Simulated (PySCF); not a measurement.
```xyz
7

S     -1.3326    -1.7337    -0.3270
Ga     0.0000     0.0000     0.0001
S      2.0272     0.0180    -0.8823
S     -0.6946     1.7155     1.2096
H     -0.4378    -2.4016    -1.0760
H      2.3383     1.2264    -0.3818
H     -1.9006     1.1752     1.4573
```

Charge 0, multiplicity 1.

Task: Give the Mulliken and meta-Löwdin atomic charges from PySCF with PBE-D3(BJ)/def2-TZVP // B3LYP-D3(BJ)/def2-TZVP.

Result: 
```tsv
atom	Mulliken (e)	meta-Löwdin (e)
S1	-0.29	-0.25
Ga2	0.36	0.38
S3	-0.29	-0.25
S4	-0.29	-0.25
H5	0.17	0.12
H6	0.17	0.12
H7	0.17	0.12
```
